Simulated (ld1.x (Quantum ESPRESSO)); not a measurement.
# What one change does to a pseudopotential (No, TM)

* Element: No
* Generator: ld1.x (Quantum ESPRESSO) 7.5
* Type: norm-conserving Troullier–Martins (Kleinman–Bylander form)
* Functional: LDA (PZ)
* Relativity: scalar-relativistic
* Frozen core: [Rn]
* Valence charge: 16
* Reference configuration: 5f14 6d0 7s1 7p1
* Partial waves: 7p (bound): rc 4.00 bohr; 6d (bound, empty): rc 2.45 bohr; 5f (bound): rc 1.10 bohr; 7s (bound): rc 2.30 bohr
* Local potential: the s channel
* Core correction: Bessel-smoothed model core, default radius (core density twice the valence density)

Change: local potential all-electron potential smoothed inside 2.05 bohr (lloc = -1).

Cutoffs: the cutoffs (Ry, on a coarse ladder) from which the occupation-weighted sum of valence levels, in a spherical-Bessel basis at the reference potential, stays within 10 and 1 mRy of its value at 400 Ry; they do not see the model core or the augmentation charge, which bear on the density cutoff. Errors are all-electron minus pseudo energies relative to the spin-unpolarised reference configuration.

What does the change do?

The potential gets neither clearly harder nor softer (200 Ry and 300 Ry → 200 Ry and 300 Ry); a bound ghost appears in p, s, which as a rule spoils a file; the number of tests that count goes from 9 to 8; of the 8 tests that both files solve, the error grows in 1 and shrinks in 1 by more than 15 % and 0.3 meV (median size 12.3 → 14.1 meV); the range in which the d phases agree widens (upper end 0.8 → 3.4). In the separable form a ghost depends on how the local part lies against the semilocal potential of the channel, so the choice of the local part can create or remove one.

| quantity | base | changed |
| --- | --- | --- |
| cutoff, loose | 200 Ry | 200 Ry |
| cutoff, tight | 300 Ry | 300 Ry |
| bound ghosts | none | s, p |
| tests counted (converged, no solver errors) | 9 of 9 | 8 of 9 |
| error for 5f14 6d0 7s2 7p0, meV [ΔE -3.69 eV] | -6.2 | -7.8 |
| error for 5f14 6d0 7s1 7p0, meV [ΔE 3.47 eV] | -2.9 | -3.1 |
| error for 5f14 6d0 7s0 7p0, meV [ΔE 16.68 eV] | -45 | -45 |
| error for 5f14 6d0 7s0 7p2, meV [ΔE 4.13 eV] | -18 | -20 |
| error for 5f14 6d1 7s0 7p0, meV [ΔE 7.33 eV] | -22 | -22 |
| error for 5f12 6d0 7s0 7p0, meV [ΔE 91.19 eV] | -6243 | -3975 |
| error for 5f14 6d0 7s1 7p1 (spin-polarised), meV [ΔE -0.39 eV] | +2.6 | +2.6 |
| error for 5f14 6d0 7s1 7p0 (spin-polarised), meV [ΔE 3.30 eV] | -5.6 | -5.3 |
| s: phases at 4.34 bohr within 0.05 rad from the reference energy up to (Ry; the scan ends near 5) | 0.5 | 0.9 |
| p: phases at 4.34 bohr within 0.05 rad from the reference energy up to (Ry; the scan ends near 5) | n/a | n/a |
| d: phases at 4.34 bohr within 0.05 rad from the reference energy up to (Ry; the scan ends near 5) | 0.8 | 3.4 |
| f: phases at 4.34 bohr within 0.05 rad from the reference energy up to (Ry; the scan ends near 5) | n/a | n/a |

Base: These tests converged, but a pseudo level misses the all-electron one widely, so the file describes the atom poorly there or has found another state: 5f12 6d0 7s0 7p0: 5f by 6.5 eV (a node warning on the way). Changed file: Tests not counted: 5f14 6d0 7s0 7p1 (solver errors, printed error -1.1 eV). These tests converged, but a pseudo level misses the all-electron one widely, so the file describes the atom poorly there or has found another state: 5f12 6d0 7s0 7p0: 5f by 4.3 eV (a node warning on the way). A true bound ghost makes a file unfit for plane-wave use even where its test errors are small: the radial tests pick states by their node count and pass the ghost by. Where a test does run into it, the solver fails or the error is huge.

Time and hardware: of two timed runs behind this, the shorter took 3.3 s of wall time and the longer 3.5 s, on one thread (processor not recorded).
